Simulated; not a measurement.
Species: No70+. Configuration: [Ar] 3d10 4s2 4p2.

All-electron calculation, scalar-relativistic Kohn-Sham, exchange-only LDA, spin-polarised, spherical densities, point nucleus; open shells are filled with parallel spins first (spin-orbit coupling, left out, can overturn this in heavy ions). Program: a radial shooting solver on a logarithmic mesh with Libxc functionals.

Energy parts (eV):
part                   energy
total              -871467.18
kinetic            1112140.89
electron-nucleus  -2101770.70
Hartree             127974.34
exchange             -9811.71

Orbitals (lengths in bohr, moments of r in powers of bohr; r(max) is where P^2 peaks; r(90%) holds 90 % of the orbital's charge):
orbital  occ.  eigenvalue (eV)      <r^2>       <r^4>  r(90%)    r(max)
1s up       1        -155079.5  0.0001916   1.095e-07  0.0217  0.006602
1s down     1        -155075.6  0.0001916   1.095e-07  0.0217  0.006602
2s up       1        -33942.57   0.002815  0.00001408  0.0762   0.04071
2s down     1        -33940.10   0.002815  0.00001408  0.0762   0.04071
2p up       3        -27899.39   0.002693  0.00001455  0.0768   0.03608
2p down     3        -27896.20   0.002693  0.00001455  0.0768   0.03609
3s up       1        -12051.08    0.01760   0.0004647   0.182    0.1154
3s down     1        -12047.52    0.01760   0.0004641   0.182    0.1154
3p up       3        -10389.38    0.01957   0.0005913   0.194    0.1206
3p down     3        -10385.33    0.01956   0.0005901   0.194    0.1206
3d up       5        -9246.495    0.01621   0.0004451   0.182   0.09862
3d down     5        -9242.853    0.01619   0.0004440   0.181   0.09862
4s up       1        -5932.346    0.06763    0.006340   0.347    0.2431
4s down     1        -5916.048    0.06756    0.006330   0.347    0.2429
4p up       2        -5310.539    0.07652    0.008199   0.370    0.2593
4p down     0        -5293.651    0.07649    0.008198   0.370    0.2591

The highest occupied level is 4p up at -5310.5 eV. Summed over all electrons, <r^2> = 0.6250 bohr^2, which gives a Langevin (diamagnetic) susceptibility term of -0.495 x 10^-6 cm^3/mol. For comparison, the ionisation energy in NIST's Atomic Spectra Database is 5750 eV (theoretical). In exact Kohn-Sham theory the highest level is minus the ionisation energy, but local and semilocal functionals leave it too shallow, through self-interaction and a potential that decays too fast; potentials with the right tail come closer. Spin moment in Bohr magnetons: 2.

Time and hardware: the calculation behind this took 0.19 s (wall time) on one thread (processor not recorded).
